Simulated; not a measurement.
A set of 12 reactions (substitution), with CCSD(T)/CBS values in kJ/mol:

```csv
reaction,ΔE
`CC(C)Br` + `C[S][Ge][OH]` → `C[O][Ge][S]C` + `CCBr`,70.7
`FC(F)(F)C1(F)OC1(F)F` + H–F → `FC1(F)OC1(F)F` + `FC(F)F`,13.4
`COC1=N[SiH]1C` + H–F → `C[SiH]1N=C1F` + CH₃OH,52.5
`CSC=N` + `SSS` → `CSSS` + `N=CS`,0.2
`C[NH][GeH]([Cl])[O]C` + `[SiH3][NH][GeH3]` → `C[N]([SiH3])[GeH3]` + `C[NH][GeH]([OH])[Cl]`,-17.2
`BC(=C)O[SiH2]F` + CH₃SH → `BC(=C)SC` + `O[SiH2]F`,-42.9
`CC(C)Br` + `BN[SiH3]` → `BN(C)[SiH3]` + `CCBr`,45.1
`N[SiH2]C[SeH]` + H–F → `N[SiH2]CF` + H₂Se,78.2
`B[CH2][SnH2][F]` + `FCS` → `BCSCF` + `[F][SnH3]`,66.9
`B[CH2][SnH3]` + `C/N=C/O` → `BCO/C=N/C` + `[SnH4]`,109.5
`FC#CF` + H₂Se → `FC#C[SeH]` + H–F,-122.3
`CCC(N)CN` + NH₃ → `NCC(N)N` + `CC`,17.4
```

Calculated with an electronic-structure code (gas phase, PBE0-D4/def2-TZVP geometries, no zero-point term in ΔE). CCSD(T)/CBS is the MP2 limit (def2-TZVPP, def2-QZVPP) plus CCSD(T) − MP2 in def2-TZVPP, frozen cores. This one scheme is used for every species. Double bonds are as drawn, so ΔE can hold a change between cis and trans. DFT in def2-TZVPP. B3LYP here is the variant with VWN-RPA as its local correlation; programs differ in this. def2 core potentials past Kr. For Br, Ge, Se, Sn outer-core shells are correlated without core-valence functions, which leaves a few kJ/mol of doubt a bond. Scalar relativity is left out up to krypton. One conformer a species, not always the lowest.

Q: Give the mean, mean absolute and largest difference (level minus CCSD(T)/CBS, kJ/mol) for: r2SCAN-D4, PBE0-D4, B3LYP-D4, ωB97M-V, B2PLYP, PBE, HF/def2-TZVPP, SCS-MP2/def2-TZVPP, CCSD/def2-TZVPP, CCSD(T)/def2-TZVPP, HF/def2-QZVPP, MP2/def2-QZVPP, SCS-MP2/def2-QZVPP, CCSD/CBS(def2). (Estimate.)

A: Computed: 
| level | mean | mean absolute | largest |
| --- | --- | --- | --- |
| r2SCAN-D4 | -3.8 | 7.1 | -15.8 |
| PBE0-D4 | -3.4 | 6.5 | 13.1 |
| B3LYP-D4 | -5.3 | 10.1 | -18.1 |
| ωB97M-V | -3.5 | 7.8 | -15.1 |
| B2PLYP | -5.1 | 8.3 | -16.7 |
| PBE | -5.8 | 10.0 | -20.2 |
| HF/def2-TZVPP | -9.3 | 18.7 | -35.4 |
| SCS-MP2/def2-TZVPP | -2.7 | 3.0 | -7.7 |
| CCSD/def2-TZVPP | -2.7 | 5.3 | -11.0 |
| CCSD(T)/def2-TZVPP | -2.0 | 3.3 | -7.8 |
| HF/def2-QZVPP | -9.2 | 18.7 | -35.5 |
| MP2/def2-QZVPP | 1.3 | 5.8 | -14.2 |
| SCS-MP2/def2-QZVPP | -1.6 | 1.8 | -5.8 |
| CCSD/CBS(def2) | -0.7 | 2.1 | -4.2 |

The largest T1 diagnostic in the set is 0.015, for `C[O][Ge][S]C` (customary mark 0.02).

CCSD(T)/CBS is a level of theory with its own doubt, and the functionals carry their triple-zeta basis error, so these figures describe this set and don't rank the functionals.

Wall-clock times of runs on species here (2 to 18 atoms): PBE0-D4/def2-TZVPP single point (42 runs), 0.15 to 20 s each on 2 to 4 threads, plus one NVIDIA H100 GPU for 3 of the runs; B97M-V/def2-TZVPP single point (30 runs), 0.45 to 23 s each on 2 to 4 threads, plus one NVIDIA H100 GPU for 2 of the runs; PBE0-D4/def2-TZVP relaxation (42 runs), 0.76 s to 3 min each on 2 to 4 threads, plus one NVIDIA H100 GPU for 5 of the runs; PBE0-D4/def2-TZVP vibrational analysis (29 runs), 1.2 s to 9.5 min each on 2 to 4 threads, plus one NVIDIA H100 GPU for one of the runs. They ran on various AMD EPYC, Arm Neoverse and Intel Xeon processors (where recorded). Some hosts and some GPUs were shared with other jobs. The program was a development build.
